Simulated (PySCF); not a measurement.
Species: C₂H₉NO₃Si₃.
Atom-mapped SMILES: `[CH3:1]/[N:2]=[CH:3]/[SiH:4]1[O:5][SiH2:6][O:7][SiH2:8][O:9]1` (hydrogens: H10, H11, H12 on C1; H13 on C3; H14 on Si4; H15, H16 on Si6; H17, H18 on Si8)

The closed-shell ground state was solved at several levels (PySCF, density fitting, gas phase, non-relativistic). Isolated species at its PBE0-D3(BJ)/def2-SVP geometry (one conformer only).

| level | basis functions | HOMO (eV) | LUMO (eV) | gap (eV) | dipole (D) |
| --- | --- | --- | --- | --- | --- |
| PBE0/pcSseg-1 | 219 | -7.30 | -1.01 | 6.29 | 1.53 |
| wB97X-D/pcSseg-1 | 219 | -9.20 | 0.85 | 10.05 | 1.54 |

Task: Estimate the row for CAM-B3LYP/def2-SVPD, a basis of 273 functions; the other rows only guide the guess.

Result: HOMO -8.73 eV, LUMO 0.09 eV, gap 8.82 eV, dipole 1.49 D.

Task: Over all these levels, which gives the widest orbital gap and which the narrowest?

Result: wB97X-D/pcSseg-1 (range-separated hybrid) has the widest, 10.05 eV, and PBE0/pcSseg-1 (global hybrid, 25 % exact exchange) the narrowest, 6.29 eV. The two share the basis. From the narrowest to the widest the HOMO moves by -1.90 eV and the LUMO by +1.86 eV.

Task: How far do the dipole and the HOMO energy spread over the levels?

Result: The dipole runs from 1.49 to 1.54 D (mean 1.52 D) and the HOMO from -9.20 to -7.30 eV.

Wall-clock times with 18 atoms in the input: PBE0/pcSseg-1 NMR shielding, 77 s; wB97X-D/pcSseg-1 NMR shielding, 96 s; TDDFT CAM-B3LYP/def2-SVPD, 10 min. They ran on one thread of Arm Neoverse N1. The times give a sense of scale, and aren't a controlled comparison. The hosts were shared, so the times are rough.
